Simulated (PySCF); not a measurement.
Gas-phase reaction: 3 CF₃Br + 3 Cl ⇌ 3 BrCl + CF + 2 CF₄

Energies from PySCF, thermal terms from the rigid-rotor harmonic-oscillator model, ideal gas at 1 bar. † marks an energy on the PBE0/def2-TZVP geometry and frequencies; other levels use their own. MP2 freezes the core. 6-31G* has spherical d functions here. Open shells (unrestricted): Cl (multiplicity 2, electronic degeneracy 6), CF (multiplicity 2, electronic degeneracy 4); the rest are closed-shell singlets. Spin-orbit splitting is ignored; it lowers the true energy and changes the entropy of Cl, CF. B3LYP is the form with VWN-RPA correlation. Br: all electrons, no relativistic terms. MP2 isn't extrapolated to the basis-set limit; its ΔH°(298 K) is 114.4 kJ in def2-SVP and 52.5 kJ in def2-TZVPP. The harmonic model lacks anharmonicity and excited electronic states, which grow with temperature; levels with a mode under 35 cm⁻¹ are left out.

ΔH° and ΔS° at 298 K: B3LYP/6-31G* 53 kJ, 59 J/K; B3LYP/def2-TZVP† 10 kJ, 58 J/K; HF/def2-TZVP† 114 kJ, 58 J/K; MP2/def2-SVP† 114 kJ, 58 J/K; PBE/def2-SVP 35 kJ, 58 J/K.

Task: With the heat capacities included, give log10 K (1 bar) at 600, 800, 1200, 1400, 1800 K from B3LYP/6-31G*, B3LYP/def2-TZVP†, HF/def2-TZVP†, MP2/def2-SVP†, PBE/def2-SVP.

Result: 
```csv
T (K),B3LYP/6-31G*,B3LYP/def2-TZVP†,HF/def2-TZVP†,MP2/def2-SVP†,PBE/def2-SVP
600,-1.7,2.0,-7.1,-7.1,-0.1
800,-0.7,2.1,-4.7,-4.8,0.5
1200,0.2,2.0,-2.5,-2.6,1.0
1400,0.4,1.9,-1.9,-2.0,1.1
1800,0.6,1.8,-1.2,-1.2,1.1
```
